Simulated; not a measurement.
Charge is removed step by step from the 5p level of Hg, starting from [Hg]. Code: a radial shooting solver on a logarithmic mesh with Libxc functionals. Model: scalar-relativistic Kohn-Sham, PBEsol, spin-unpolarised, spherical densities, point nucleus. At the starting occupation the eigenvalue is -66.533 eV. Estimate the energy to remove one whole electron from this level, the eigenvalue at the end, and how far E(n) bends from a straight line.

Answer. Delta-SCF 73.299 eV; final eigenvalue -80.564 eV; the deviation from the straight line is -1.755 eV at 0.5 electron removed, the largest on the grid computed. Slater's transition state (half an electron removed) gives 73.303 eV. Integrating minus the eigenvalue over the occupation (Janak's theorem) gives 73.384 eV. In this scalar-relativistic scheme the density is built from large components alone, so the theorem holds only approximately. The mean slope of the eigenvalue, de/dn, is 14.0 eV per electron.

Timing: 5 timed runs behind this needed 0.17 to 0.22 s of wall time each (median 0.18 s), on one thread (processor not recorded).
